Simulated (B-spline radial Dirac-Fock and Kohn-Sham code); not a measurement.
**Scattering functions of Mt⁸²⁺**

System: meitnerium as Mt⁸²⁺ in the configuration 1s2 2s2 2p6 3s2 3p6 3d9 (predicted ground configuration).

Input file task.json (cfg lists n, l and occupation; rrms is the nuclear radius in fm):

```json
{"items": [{
  "Z": 109,
  "q": 82,
  "cfg": [[1, 0, 2], [2, 0, 2], [2, 1, 6], [3, 0, 2], [3, 1, 6], [3, 2, 9]],
  "A": 277,
  "rrms": 6.0196,
  "do": ["scatter"],
  "s": [0.0, 0.08, 0.1, 0.12, 0.15, 0.19, 0.23, 0.29, 0.35, 0.44, 0.54, 0.67, 0.83, 1.02, 1.26, 1.56, 1.92, 2.38, 2.94, 3.63, 4.49, 5.54, 6.85],
  "pz": [0, 0.1, 0.2, 0.3, 0.4, 0.5, 0.6, 0.8, 1.0, 1.2, 1.4, 1.6, 1.8, 2.0, 2.5, 3.0, 4.0, 5.0, 7.0, 10.0, 15.0, 20.0, 30.0, 40.0, 60.0, 100.0],
  "hv_scatter": [2000, 5000, 8047.8, 17479.3, 30000, 50000, 200000, 500000]
}]}
```

Run with: `python xray_run.py task.json out`

Model: Dirac-Fock densities. Program: a radial B-spline solver. f₀ is the Fourier transform of the spherical electron density, S the Waller-Hartree incoherent function, and s = sin θ/λ. The electron scattering factor follows from the Mott-Bethe formula f_e = 0.023934 Å⁻¹·(Z − f₀)/s².

| s (Å⁻¹) | f₀ | S | f_e (Å) |
| --- | --- | --- | --- |
| 0 | 27.000 | 0.000 | – |
| 0.08 | 26.988 | 0.011 | 306.700 |
| 0.1 | 26.981 | 0.017 | 196.305 |
| 0.12 | 26.972 | 0.024 | 136.337 |
| 0.15 | 26.957 | 0.038 | 87.272 |
| 0.19 | 26.931 | 0.061 | 54.411 |
| 0.23 | 26.899 | 0.089 | 37.146 |
| 0.29 | 26.839 | 0.141 | 23.382 |
| 0.35 | 26.766 | 0.205 | 16.067 |
| 0.44 | 26.632 | 0.323 | 10.183 |
| 0.54 | 26.449 | 0.483 | 6.776 |
| 0.67 | 26.158 | 0.735 | 4.417 |
| 0.83 | 25.722 | 1.111 | 2.893 |
| 1.02 | 25.102 | 1.640 | 1.930 |
| 1.26 | 24.178 | 2.416 | 1.279 |
| 1.56 | 22.841 | 3.517 | 0.847 |
| 1.92 | 21.050 | 4.951 | 0.571 |
| 2.38 | 18.619 | 6.837 | 0.382 |
| 2.94 | 15.703 | 9.039 | 0.258 |
| 3.63 | 12.529 | 11.451 | 0.175 |
| 4.49 | 9.531 | 13.949 | 0.118 |
| 5.54 | 7.254 | 16.367 | 0.079 |
| 6.85 | 5.797 | 18.657 | 0.053 |

f₀ starts at the number of electrons, 27, and has fallen to half at s ≈ 3.42 Å⁻¹. The sum of ⟨r²⟩ over the electrons is 0.2602 bohr². For an ion f_e diverges as s goes to zero, because of the net charge.

Values without a named source are computed, but for edge energies of neutral atoms, which are taken from tables.
